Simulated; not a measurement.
`C#C[SiH](F)OC` + H₂O → `C#C[SiH](O)F` + CH₃OH at 700 K and 1 bar (formal hydrolysis of the Si–O bond).

Gas-phase electronic energies from the program, PBE0-D4/def2-TZVP geometries. CCSD(T)/CBS is the MP2 limit (def2-TZVPP, def2-QZVPP) plus CCSD(T) − MP2 in def2-TZVPP, frozen cores. This one scheme is used for every species. Each species was taken in one conformer, which may not be the lowest.

```
        species  CCSD(T)/CBS energy (Eh)  H − E (kJ/mol)  S (J/(mol·K))
`C#C[SiH](F)OC`               -581.26380           278.9          493.7
            H₂O                -76.37941            80.5          218.4
 `C#C[SiH](O)F`               -542.02392           187.9          429.0
          CH₃OH               -115.61712           170.8          288.5
```

H − E and S are ideal-gas, rigid-rotor, harmonic terms from PBE0-D4/def2-TZVP, for one conformer and one mirror image of each species. 1 Eh = 2625.50 kJ/mol, R = 8.31446 J/(mol·K).

Problem. By hand: ΔE, ΔH, ΔS and ΔG.

Solution. ΔE = (-542.02392) + (-115.61712) − (-581.26380) − (-76.37941) = 0.00217 Eh = 5.7 kJ/mol. Δ(H − E) = 187.9 + 170.8 − 278.9 − 80.5 = -0.7, so ΔH = 5.0 kJ/mol. ΔS = 429.0 + 288.5 − 493.7 − 218.4 = 5.4 J/(mol·K). ΔG = 5.0 − 700 × (5.4)/1000 = 1.2 kJ/mol.

Problem. By hand: the equilibrium constant, and the temperature at which ΔG would vanish if ΔH and ΔS stayed fixed.

Solution. log₁₀ K = −ΔG/(RT ln 10) = -0.1. ΔG = 0 at ΔH/ΔS = 926 K, though so small a ΔH makes that figure unsure.

TΔS isn't small against ΔH here. The sign of ΔG lies within the doubt. A doubt of 5 kJ/mol in ΔE shifts log₁₀ K by 0.4 here. Other conformers and mirror images would add mixing entropy, several J/(mol·K) or more a flexible species. These are equilibria of isolated gas molecules and say nothing of rates. Largest T1 diagnostic: 0.013 (customary marks: 0.02 for closed shells, 0.045 for open ones).

Wall times of runs on species here (3 to 11 atoms): PBE0-D4/def2-TZVPP single point (4 runs), 0.2 to 3.5 s each on 2 to 4 threads; MP2/def2-QZVPP single point (2 runs), 23 to 28 s each on 2 to 4 threads; CCSD(T)/def2-QZVPP single point (2 runs), 1.4 to 87 s each on 2 threads; PBE0-D4/def2-TZVP vibrational analysis (4 runs), 0.8 s to 3.2 min each on 2 to 4 threads. The processor was Arm Neoverse V1 (where recorded). Some hosts were shared with other jobs. The program was a development build.
